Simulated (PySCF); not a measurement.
## TDDFT excited states: C8H8

Species: C8H8.
SMILES: `C#C/C=C(\C#C)CC`

Theory: PySCF 2.14.0, density-fitted response routines, TDDFT B3LYP/def2-SVPD, vertical, gas phase, core orbitals frozen in the response. Isolated species at its GFN2-xTB geometry (one conformer only). Torsions of this conformer, `[CH:1]#[C:2]/[CH:3]=[C:4](\[C:5]#[CH:6])[CH2:7][CH3:8]`: C3–C4–C7–C8 110°.

| state | E (eV) | ν̃ (cm⁻¹) | f | \|μ\| (D) | main configurations (H = HOMO, L = LUMO) |
| --- | --- | --- | --- | --- | --- |
| S1 | 4.68 | 37750 | 0.366 | 4.54 | H→L (94%) |
| S2 | 4.81 | 38780 | 0.0003 | 0.13 | H-1→L (98%) |
| S3 | 4.99 | 40250 | 0.0001 | 0.07 | H-2→L (98%) |
| S4 | 5.72 | 46160 | 0.0001 | 0.08 | H→L+1 (62%), H→L+2 (35%) |
| S5 | 5.91 | 47680 | 0.040 | 1.34 | H-3→L (88%) |
| S6 | 6.09 | 49130 | 0.0036 | 0.40 | H→L+2 (48%), H→L+1 (23%), H→L+3 (19%) |
| S7 | 6.32 | 50970 | 0.011 | 0.67 | H→L+3 (59%), H→L+1 (13%), H→L+2 (13%) |
| S8 | 6.77 | 54610 | 0.025 | 0.98 | H→L+4 (78%) |

Triplets (Tamm–Dancoff): T1 2.84 eV, H→L (97%); T2 4.57 eV, H-1→L (93%); T3 4.75 eV, H-2→L (93%).

The lowest singlet lies at 4.68 eV (265 nm, ultraviolet) and is strong; its leading configuration is HOMO→LUMO (94%). The lowest level is also the most intense of those listed (f = 0.366). Löwdin shares by element: HOMO carbon 66% or more (atoms not listed hold the other 34%); LUMO carbon 67% or more (atoms not listed hold the other 33%). The listed states span 2.09 eV, and the widest gap between neighbours is 0.73 eV (S3 to S4). The oscillator strengths of these states sum to 0.446; summed over the whole spectrum of an exact calculation they would give the number of electrons, 56 (Thomas–Reiche–Kuhn). Orbital energies (eV): HOMO-3 -8.38, HOMO-2 -7.94, HOMO-1 -7.72, HOMO -6.46, LUMO -1.66, LUMO+1 0.41, LUMO+2 0.59. Only the lowest 8 singlets were computed, as vertical energies without vibronic structure.

The TDDFT B3LYP/def2-SVPD run behind this (16 atoms in its input) needed 41 s (wall time) on one thread (processor not recorded).
